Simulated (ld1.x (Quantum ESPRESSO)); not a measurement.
# B: TM pseudisation with BP86, non-relativistic reference atom.

boron, norm-conserving Troullier–Martins (Kleinman–Bylander form), made with ld1.x (Quantum ESPRESSO) 7.5 (BP86, non-relativistic). Core [He], reference 2s1 2p2. Waves: 2p (bound): rc 3.95 bohr; 2s (bound): rc 1.35 bohr. Local part: the s channel. Core correction: Bessel-smoothed model core inside 1.35 bohr.

All-electron outer shells of the reference configuration (BP86, non-relativistic, ld1.x):

```csv
shell,level (eV),outermost node (bohr),outermost maximum (bohr)
2s,-10.03,0.46,1.52
2p,-4.16,–,1.55
```

What the tests gave:

- Cutoffs needed: 18 Ry and 45 Ry (the cutoffs (Ry, on a coarse ladder) from which the occupation-weighted sum of valence levels, in a spherical-Bessel basis at the reference potential, stays within 10 and 1 mRy of its value at 400 Ry)
- Ghost test: no extra level below or beside the all-electron valence levels (p, s, d, f tested) (spherical-Bessel basis up to 400 Ry, 20 bohr box)
- Largest excitation error: +1069 meV (all-electron minus pseudo) for 2s1 2p0, out of 7 test configurations

Generation and tests took about 0.59 s on one core of a shared server CPU.
